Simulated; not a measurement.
`[OH][SnH2][SiH2]Cl` + `CNC` → `C[N](C)[SnH2][OH]` + `[SiH3]Cl`  (cleavage of the Sn–Si bond)

Gas-phase electronic energies from the program, PBE0-D4/def2-TZVP geometries. CBS: MP2 limit from def2 TZ/QZ plus the TZ coupled-cluster correction, frozen cores. This one scheme is used for every species. Functionals use def2-TZVPP. B3LYP here is the variant with VWN-RPA as its local correlation; programs differ in this. def2 core potentials past Kr. For Sn outer-core shells are correlated without core-valence functions, which leaves a few kJ/mol of doubt a bond. Each species was taken in one conformer, which may not be the lowest.

`[OH][SnH2][SiH2]Cl`:

Cartesian coordinates in Å:
```
O -0.228 -2.255 -0.330
Sn -0.089 -0.705 0.883
Si 0.101 1.428 -0.550
Cl -1.686 1.778 -1.513
H 0.568 -2.405 -0.844
H 1.293 -0.934 1.873
H -1.528 -0.800 1.784
H 1.155 1.274 -1.584
H 0.414 2.618 0.282
```

`CNC`:

```xyz
10

C    -0.759   -0.577    0.743
N    -0.208    0.647    0.208
C     0.911    0.416   -0.676
H    -1.634   -0.355    1.357
H    -0.018   -1.059    1.387
H    -1.053   -1.311   -0.027
H    -0.928    1.164   -0.278
H     1.742   -0.013   -0.107
H     1.255    1.363   -1.097
H     0.691   -0.274   -1.508
```

`C[N](C)[SnH2][OH]`:

Z-matrix (Å, degrees):
```
C
N 1 1.441
H 1 1.094 2 110.9
H 1 1.103 2 113.5 3 -121.4
H 1 1.099 2 110.3 3 118.6
C 2 1.442 1 113.1 3 -179.3
Sn 2 2.015 1 120.4 3 32.1
H 6 1.099 2 110.2 1 59.7
H 6 1.103 2 113.3 1 -60.3
H 6 1.093 2 110.7 1 178.1
O 7 1.966 2 104.1 1 -150.4
H 7 1.708 2 106.0 1 -32.0
H 7 1.707 2 116.2 1 98.5
H 11 0.960 7 111.8 2 47.3
```

`[SiH3]Cl`:

Z-matrix (Å, degrees):
```
Si
Cl 1 2.054
H 1 1.481 2 108.5
H 1 1.481 2 108.5 3 -120.0
H 1 1.481 2 108.5 3 120.0
```

```tsv
level	ΔE (kcal/mol)
PBE0-D4	7.9
ωB97M-V	5.0
B2PLYP	4.7
B3LYP	6.9
HF/def2-TZVPP	4.9
CCSD(T)/def2-TZVPP	3.2
SCS-MP2/def2-QZVPP	2.0
MP2/CBS(def2)	2.3
```

**Question.** What does CCSD(T)/CBS give? (Estimate.)

**Answer.** The program gave: +3.6 kcal/mol. The listed levels differ from it by 4.3, 1.4, 1.1, 3.3, 1.3, -0.4, -1.6, -1.3 kcal/mol.

Largest T1 diagnostic among the species: 0.013.

In def2-TZVPP, CCSD(T) changes the Hartree–Fock value by −1.7 kcal/mol (the triples alone add −0.5 kcal/mol) and MP2 changes it by −2.9 kcal/mol. The D4 term adds −1.2 kcal/mol with B3LYP and −0.6 kcal/mol with PBE0; it sums over pairs of atoms, weighted by their polarisabilities, and B3LYP, whose exchange is more repulsive, gets the larger term.

CCSD(T)/CBS has its own doubt, a few kJ/mol and more with outer-core shells, so smaller differences from it don't rank the levels.

Wall-clock times of runs on species here (5 to 14 atoms): PBE0-D4/def2-TZVPP single point (4 runs), 1.1 to 3 s each on 2 to 4 threads, plus one NVIDIA H100 GPU for one of the runs; B97M-V/def2-TZVPP single point (2 runs), 3.9 to 5.5 s each on 2 threads; MP2/def2-QZVPP single point (3 runs), 3.3 to 17 s each on 2 to 4 threads, plus one NVIDIA H100 GPU for one of the runs; PBE0-D4/def2-TZVP relaxation (4 runs), 5.5 to 49 s each on 2 to 4 threads, plus one NVIDIA H100 GPU for one of the runs; CCSD(T)/def2-QZVPP single point, 24 s on 2 threads; PBE0-D4/def2-TZVP vibrational analysis (2 runs), 13 to 67 s each on 2 threads. They ran on AMD EPYC 7R13 or Arm Neoverse V1 (where recorded). Some hosts and some GPUs were shared, and the program was a development build.
